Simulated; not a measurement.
Start from `OCS[SiH2]S` and change one atom or group to get `OCSP`.

PBE0-D4/def2-TZVP geometries, multiplicity 1. Each molecule was computed in one conformer, which needn't be the lowest.

```tsv
property	`OCS[SiH2]S`
size of the dipole moment (B3LYP/def2-TZVPP) / D	2.40
HOMO energy (PBE0/def2-TZVPP) / eV	-7.37
LUMO energy (PBE/def2-TZVPP) / eV	-1.11
HOMO energy (PBE/def2-TZVPP) / eV	-6.15
LUMO energy (ωB97M-V/def2-TZVPP) / eV	1.64
size of the dipole moment (ωB97M-V/def2-TZVPP) / D	2.41
```

Task: Give the same properties after the change, and the shifts. (Estimate.)

Result: the program gave:
```
                                          property  `OCSP`  shift
  size of the dipole moment (B3LYP/def2-TZVPP) / D    1.88  -0.52
                HOMO energy (PBE0/def2-TZVPP) / eV   -7.27   0.10
                 LUMO energy (PBE/def2-TZVPP) / eV   -1.17  -0.06
                 HOMO energy (PBE/def2-TZVPP) / eV   -6.04   0.11
             LUMO energy (ωB97M-V/def2-TZVPP) / eV    1.70   0.06
size of the dipole moment (ωB97M-V/def2-TZVPP) / D    1.89  -0.52
```

Dipoles are sizes alone; their direction can turn.

B3LYP here is the variant with VWN-RPA as its local correlation; programs differ in this.

Positive LUMOs are unbound, so they and the gaps depend on the basis.

Wall times of runs on species here (9 to 11 atoms): PBE0-D4/def2-TZVPP single point (2 runs), 3 to 7 s each on 2 to 4 threads; PBE0-D4/def2-TZVP vibrational analysis, 4.5 min on 2 threads. They ran on Intel Xeon Platinum 8259CL or Intel Xeon Platinum 8488C. The hosts were shared, and the program was a development build.
